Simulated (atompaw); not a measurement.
## Pseudopotential generation for actinium (Ac): PAW (atompaw), PBEsol, non-relativistic.

The input file (atompaw 4.2.0.5):

```
Ac 89
GGA-PBESOL loggrid 2001 logderivrange -8 5 326
7 7 6 5 0 0
7 0 1.75
7 1 0.25
6 2 1
5 3 0
0 0 0
c
c
c
c
c
v
v
c
c
c
c
v
v
c
c
v
v
c
v
3
3.00 2.40 2.75 2.40
n
n
n
y
3.45
n
modrrkj vanderbiltortho sinc
4 0 troulliermartins
2.70
2.35
3.00
3.00
1.60
3.00
3.00
3.00
PWSCFOUT
UPFDX 0.0125d0 UPFXMIN -7.d0 UPFZMESH 89.d0
END
```

Command:

```bash
atompaw < Ac.input > Ac.log
```

Resulting log (summary file):

```
Completed calculations for Ac (AE)

 Exchange-correlation type: GGA, Perdew-Burke-Ernzerhof modified (PBEsol)

 Radial integration grid is logarithmic
 r0 =   7.7773785E-05 h =   6.9218669E-03   n =      2001 rmax =   8.0000000E+01

 Non-relativistic calculation

 AEatom converged in  56 iterations
   nz     =  89.00
   delta  =       4.639156847131E-17

 All Electron Orbital energies:
  n  l      occupancy      energy
  1  0      2.0000000E+00 -6.8886284E+03
  2  0      2.0000000E+00 -1.1855610E+03
  3  0      2.0000000E+00 -2.9472062E+02
  4  0      2.0000000E+00 -7.2385777E+01
  5  0      2.0000000E+00 -1.5449559E+01
  6  0      2.0000000E+00 -2.4019556E+00
  7  0      1.7500000E+00 -2.5521090E-01
  2  1      6.0000000E+00 -1.1456285E+03
  3  1      6.0000000E+00 -2.7533091E+02
  4  1      6.0000000E+00 -6.3566964E+01
  5  1      6.0000000E+00 -1.2148129E+01
  6  1      6.0000000E+00 -1.4994251E+00
  7  1      2.5000000E-01 -1.1212965E-01
  3  2      1.0000000E+01 -2.3908363E+02
  4  2      1.0000000E+01 -4.7160087E+01
  5  2      1.0000000E+01 -6.4573613E+00
  6  2      1.0000000E+00 -2.8221256E-01
  4  3      1.4000000E+01 -2.4554762E+01
  5  3      0.0000000E+00 -4.2365957E-01

 Total energy
   Total                    :   -47442.15200739606371

 ---
 Completed calculations for Ac (SC)

 Exchange-correlation type: GGA, Perdew-Burke-Ernzerhof modified (PBEsol)

 Radial integration grid is logarithmic
 r0 =   7.7773785E-05 h =   6.9218669E-03   n =      2001 rmax =   8.0000000E+01

 Non-relativistic calculation

 SCatom converged in   1 iterations
   nz     =  89.00
   delta  =       6.409536040135E-18

 Valence Electron Orbital energies:
  n  l      occupancy      energy
   6  0      2.0000000E+00 -2.4019556E+00
   7  0      1.7500000E+00 -2.5521090E-01
   6  1      6.0000000E+00 -1.4994251E+00
   7  1      2.5000000E-01 -1.1212965E-01
   5  2      1.0000000E+01 -6.4573613E+00
   6  2      1.0000000E+00 -2.8221256E-01
   5  3      0.0000000E+00 -4.2365957E-01

 Total energy
   Total                    :   -47442.15200739751162
   Valence                  :    -1091.52829629509324

 PAW parameters:
       lmax =            3
         rc =    3.0072825035512536
        irc =         1527
   rc_shape =    2.4097685269025737
    rc_vloc =    2.7675769937134005
    rc_core =    2.4097685269025737
   Vloc: Norm-conserving Troullier-Martins with l= 4;e=   0.0000E+00
   Projector type: modified RKKJ projectors + Vanderbilt ortho.
   Sinc^2 compensation charge shape zeroed at   2.4098E+00

 Number of basis functions     8
 No.   n  nodes  l      Energy         Cp coeff         Occ
  1    6    5    0   -0.2401956E+01 -0.1010196E+02  0.2000000E+01
  2    7    6    0   -0.2552109E+00 -0.5216423E+02  0.1750000E+01
  3    6    4    1   -0.1499425E+01  0.1149249E+03  0.6000000E+01
  4    7    5    1   -0.1121296E+00  0.1046566E+04  0.2500000E+00
  5    5    2    2   -0.6457361E+01  0.3498330E+00  0.1000000E+02
  6    6    3    2   -0.2822126E+00  0.1908748E+01  0.1000000E+01
  7    5    1    3   -0.4236596E+00  0.7232124E+01  0.0000000E+00
  8  999    2    3    0.3450000E+01  0.4105573E-01  0.0000000E+00

 Eigenvalues of overlap operator (in the basis of projectors):
    1        3.58720789E-02
    2        9.74162305E-02
    3        1.78790286E+00
    4        2.07819787E+00
    5        4.18734920E+01
    6        9.72064790E+01
    7        1.40181924E+02
    8        2.15659638E+05

 Orbital leakage outside PAW augmentation regions
   orb  is_core?  %out_of_sphere
   1 0    T           0.00
   2 0    T           0.00
   3 0    T           0.00
   4 0    T           0.00
   5 0    T           0.00
   6 0    F           3.20
   7 0    F          90.47
   2 1    T           0.00
   3 1    T           0.00
   4 1    T          -0.00
   5 1    T           0.00
   6 1    F           8.40
   7 1    F          95.82
   3 2    T           0.00
   4 2    T          -0.00
   5 2    F           0.01
   6 2    F          46.73
   4 3    T           0.00
   5 3    F           4.78

 Summary of PAW energies
   Total valence energy     :  -1091.52829989324982
   Smooth energy            :     45.26934341764223
   One center               :  -1136.79764331089200
   Smooth kinetic           :     60.78895470037381
   Vloc energy              :    -14.40294590147042
   Smooth exch-corr         :    -16.71079108222294
   One-center xc            :   -797.89578555585183
```

Note: ghost states, extra bound levels that the all-electron valence spectrum of the same l lacks: p at -71.5 eV, s at -26.8 eV. A true bound ghost makes a file unfit for plane-wave use.

The run took about 3 s on one core of a shared server CPU.
